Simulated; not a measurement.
Effect of the nuclear size on the berkelium ion Bk+, [Rn] 5f9 7s1. Calculated with a radial shooting solver on a logarithmic mesh with Libxc functionals: Dirac Kohn-Sham, exchange-only LDA, spin-unpolarised, spherical densities, finite nucleus; open shells are shared between the two j in proportion to 2j + 1; Fermi nuclear charge, rms radius 5.82 fm. The rms radius is varied about that value; shifts are against it.

rms radius (fm)	total energy shift (eV)	density at nucleus (e/bohr^3)	1s1/2 shift (meV)	2s1/2 shift (meV)	6s1/2 shift (meV)	6p1/2 shift (meV)	7s1/2 shift (meV)	5f7/2 shift (meV)	7p1/2 (empty) shift (meV)
4.8209	-187	1.061e+07	-71300	-12700	-42.9	-1.39	-3.75	4.15	0.553
5.6234	-37.1	9.615e+06	-14100	-2510	-8.49	-0.278	-0.743	0.824	0.109
5.8153	0	9.411e+06	0.000	0.000	0.000	0.000	0.000	0.000	0.000
6.2631	88.3	8.972e+06	33600	5980	20.2	0.665	1.77	-1.96	-0.260
6.455	127	8.8e+06	48300	8590	29.0	0.957	2.54	-2.82	-0.373

Slopes of the eigenvalues against <r^2> in GHz/fm^2, as finite differences over the two radii next to the reference (eigenvalue slopes, not the field-shift constants of lines): 1s1/2 1520000, 2s1/2 270000, 6s1/2 913, 6p1/2 30.0, 7s1/2 79.9, 5f7/2 -88.5, 7p1/2 (empty) -11.8.

Run times: 5 timed runs behind this took 0.24 to 0.26 s of wall time each (median 0.26 s), on one thread (processor not recorded).
